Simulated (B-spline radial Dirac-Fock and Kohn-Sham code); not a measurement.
Kohn-Sham estimates against Dirac-Fock for the levels of Cm

System: neutral curium in the configuration 1s2 2s2 2p6 3s2 3p6 3d10 4s2 4p6 4d10 4f14 5s2 5p6 5d10 5f7 6s2 6p6 6d1 7s1 7p1 (not the ground configuration).

The density-functional columns are spherical, spin-unpolarised Dirac-Kohn-Sham results without Breit or QED terms: −ε is minus the orbital energy of the initial state and ΔSCF the difference of two total energies. The reference in the last column comes from Dirac-Fock (average of configuration) total-energy differences with a finite nucleus, the Breit interaction including its frequency dependence, and self-energy and vacuum-polarisation corrections. All numbers are from a B-spline atomic structure program, in eV; a selection of levels is shown. For the 1s level of heavy atoms much of the gap between ΔSCF and the reference is the Breit and QED part, -855.9 eV here; for other levels the error of the functional can be larger.

```
level    LDA −ε  LDA ΔSCF  Dirac-Fock
    K  128270.8  129096.1    128239.6
   L1   24358.4   24516.6     24541.9
   L2   23560.3   23770.1     23662.2
   L3   18826.2   18983.5     18979.8
   M1    6236.4    6282.8      6355.5
   M2    5864.5    5915.3      5956.9
   M3    4761.7    4804.0      4856.9
   M4    4167.2    4219.2      4237.1
   M5    3948.8    3998.0      4022.1
   N1    1631.0    1650.4      1701.7
   N2    1459.7    1479.3      1519.0
   N3    1165.8    1183.1      1223.6
   N4     892.0     909.6       934.5
   N5     838.7     855.7       880.9
   N6     477.9     495.8       498.4
   N7     463.5     481.2       484.5
   O1     373.2     382.3       399.6
   O2     304.1     313.0       324.5
   O3     230.4     238.4       252.1
   O4     128.6     136.0       139.4
   O5     117.5     124.8       128.5
 O6,7      8.28     13.95       11.13
   P2     36.78     41.79       40.94
   P3     24.81     29.34       28.60
 P4,5      3.38      6.60        5.46
   Q1      5.66      8.28        7.05
 Q2,3      1.97      3.82        3.21
```

Values without a named source are computed, but for edge energies of neutral atoms, which are taken from tables.
